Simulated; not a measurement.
By single points with B3LYP-D3(BJ)/def2-SVP this is an excited spin state. This state lies 0.80 eV above the relaxed state of multiplicity 1. The geometry has D3h symmetry (within 0.05 Å) and had no frequency check at the DFT level, so a distortion to lower symmetry isn't ruled out.

Species: bora-[2]triangulene (central B), multiplicity 3 `C1=CC2=CC=CC3=CC=CC(=C1)B23` (charge 0, multiplicity 3).

**Question.** Give a relaxed geometry from B3LYP-D3(BJ)/def2-SVP.

**Answer.** the end point of this relaxation (outside a Z-matrix the atoms follow the SMILES, hydrogens last).
Cartesian coordinates (Å) in one orientation:
```xyz
22

C     -2.450    -1.415     0.000
C     -2.512    -0.005    -0.001
C     -1.335     0.771    -0.001
C     -1.253     2.178    -0.002
C      0.000     2.829    -0.002
C      1.252     2.178    -0.001
C      1.335     0.771     0.000
C      2.512    -0.004     0.001
C      2.450    -1.414     0.002
C      1.260    -2.173     0.002
C      0.000    -1.542     0.001
C     -1.260    -2.174     0.001
B      0.000     0.000     0.000
H     -3.398    -1.962     0.000
H     -3.499     0.472    -0.002
H     -2.159     2.794    -0.003
H      0.000     3.924    -0.003
H      2.158     2.795    -0.001
H      3.499     0.472     0.001
H      3.398    -1.961     0.003
H      1.341    -3.266     0.003
H     -1.341    -3.267     0.002
```
